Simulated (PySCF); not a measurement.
Geometries of 4 isomers of C3H10OSn, from PySCF, PBE0-D3(BJ)/def2-SVP geometry optimisation, gas phase, def2 core potentials past Kr. One conformer each, no zero-point energy, no frequencies.

Question: Which is lowest in electronic energy at this level?
A.
```xyz
15
angstrom
Sn     0.049    0.567    0.422
H      0.189    0.720    2.135
C      1.930    0.061   -0.485
H      1.788   -0.088   -1.565
H      2.330   -0.864   -0.046
H      2.656    0.872   -0.328
C     -0.935    2.217   -0.511
H     -0.286    3.104   -0.517
H     -1.863    2.453    0.026
H     -1.182    1.944   -1.547
O     -1.213   -0.945    0.072
C     -0.926   -2.234    0.506
H      0.019   -2.642    0.090
H     -1.733   -2.916    0.182
H     -0.858   -2.323    1.611
```
B.
```xyz
15
angstrom
Sn     0.746    1.361    0.482
H      0.720    1.315    2.202
H      2.363    1.332   -0.107
C     -0.449    2.919   -0.359
H     -0.088    3.903   -0.028
H     -1.491    2.786   -0.039
H     -0.399    2.865   -1.455
O     -0.157   -0.299   -0.162
C      0.293   -1.566    0.222
C     -0.625   -2.618   -0.364
H      1.332   -1.755   -0.125
H      0.315   -1.678    1.328
H     -0.302   -3.631   -0.082
H     -1.655   -2.465   -0.006
H     -0.635   -2.545   -1.462
```
C.
```xyz
15
angstrom
Sn    -0.020    0.029    0.264
O     -0.023    0.124    2.264
H      0.441   -0.615    2.672
C      2.023    0.013   -0.410
H      2.062    0.140   -1.502
H      2.515   -0.935   -0.149
H      2.573    0.841    0.060
C     -1.051    1.821   -0.287
H     -1.213    1.854   -1.374
H     -0.460    2.698    0.013
H     -2.025    1.859    0.220
C     -1.073   -1.744   -0.348
H     -2.069   -1.766    0.115
H     -0.521   -2.648   -0.052
H     -1.192   -1.749   -1.442
```
D.
```xyz
15
angstrom
Sn     1.160    1.322    1.715
H      1.129    1.072    3.403
H      2.751    1.207    1.081
H      0.399    2.783    1.231
O      0.045   -0.175    1.017
C     -0.536   -0.139   -0.264
C     -1.504   -1.307   -0.349
C      0.514   -0.194   -1.365
H     -1.120    0.799   -0.395
H     -0.955   -2.255   -0.242
H     -2.040   -1.314   -1.310
H     -2.240   -1.247    0.465
H      1.198    0.670   -1.314
H      1.116   -1.111   -1.265
H      0.050   -0.187   -2.363
```

Answer: C. That is `[CH3][Sn]([CH3])([CH3])[OH]` (Sn(OH)Me3), 15.9 kcal/mol below the next.

```json
{"SMILES": "[CH3][Sn]([CH3])([CH3])[OH]", "atoms numbered as above": "–", "E (Eh)": "-409.50395", "relative (kcal/mol)": "0.0", "relative (kJ/mol)": "0.0", "dipole (D)": "2.12"}
{"SMILES": "[H][Sn]([CH3])([CH3])[O]C", "atoms numbered as above": "–", "E (Eh)": "-409.47866", "relative (kcal/mol)": "15.9", "relative (kJ/mol)": "66.4", "dipole (D)": "1.94"}
{"SMILES": "[H][Sn]([H])([CH3])[O]CC", "atoms numbered as above": "–", "E (Eh)": "-409.47673", "relative (kcal/mol)": "17.1", "relative (kJ/mol)": "71.5", "dipole (D)": "1.56"}
{"SMILES": "[H][Sn]([H])([H])[O]C(C)C", "atoms numbered as above": "–", "E (Eh)": "-409.47430", "relative (kcal/mol)": "18.6", "relative (kJ/mol)": "77.8", "dipole (D)": "1.43"}
```

Time and hardware: 4 timed runs behind this (PBE0-D3(BJ)/def2-SVP geometry optimisation; inputs of 15 atoms) took 57 s to 4.1 min of wall time each, on one thread of various AMD EPYC, Arm Neoverse and Intel Xeon processors. The hosts were shared, so the times are rough.
